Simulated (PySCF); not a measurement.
Species: C5H6BrFO.
Cartesian coordinates in Å at the PBE0-D3(BJ)/def2-SVP level; atoms count from 1:
```xyz
14
C5H6BrFO angstrom
C     -0.5956    0.9663    0.9902
C     -0.2182   -0.2280    0.1704
C     -0.9240   -1.5113    0.4616
C      0.7089   -0.1884   -0.8125
F      0.9997   -1.2897   -1.5048
C      1.4429    1.0237   -1.2000
O      1.3289    2.1007   -0.7077
Br     2.6913    0.7393   -2.6730
H      0.2838    1.4871    1.3925
H     -1.1320    1.7107    0.3797
H     -1.2508    0.6648    1.8185
H     -0.6016   -2.3304   -0.1906
H     -0.7533   -1.8002    1.5121
H     -2.0123   -1.3707    0.3502
```

Computed with PySCF at PBE0/pcSseg-1, non-relativistic, on one gas-phase PBE0-D3(BJ)/def2-SVP geometry that isn't relaxed in the solvent. The solvent is an IEF-PCM continuum (cavity from Bondi-type radii × 1.2). Only the electrostatic response of the medium enters. Spin–orbit coupling is left out although an atom past zinc is present.

```tsv
run	E − E(gas) (kJ/mol)	HOMO (eV)	HOMO–LUMO gap (eV)	dipole (D)
gas	0.00	-7.74	5.58	3.87
P	-18.69	-7.58	5.48	5.16
Q	-15.65	-7.60	5.50	4.95
```

Problem. The runs were made in methanol and tetrahydrofuran. Which run belongs to which solvent?

Solution. P = methanol, Q = tetrahydrofuran. The dielectric constants are 7.426 (tetrahydrofuran), 32.61 (methanol), and the energy falls further as ε rises. In this model the ground state sees the solvent through ε alone.

Problem. How constant is the ratio of the lowering to (ε − 1)/(2ε + 1)?

Solution. 
```tsv
solvent	(ε − 1)/(2ε + 1)	E − E(gas) (kJ/mol)	ratio (kJ/mol)	polarisation term (kJ/mol)
tetrahydrofuran	0.405	-15.65	-38.6	-18.25
methanol	0.477	-18.69	-39.1	-22.42
```

The ratio changes by +1.4 % in size from tetrahydrofuran to methanol. The polarisation term is half the interaction of the solute with the induced surface charges.

On Arm Neoverse V1, one thread, no GPU (shared host), this took 31 s wall and 1.1 GiB of memory at its peak. This is the whole shielding run at PBE0/pcSseg-1 in methanol, SCF included.
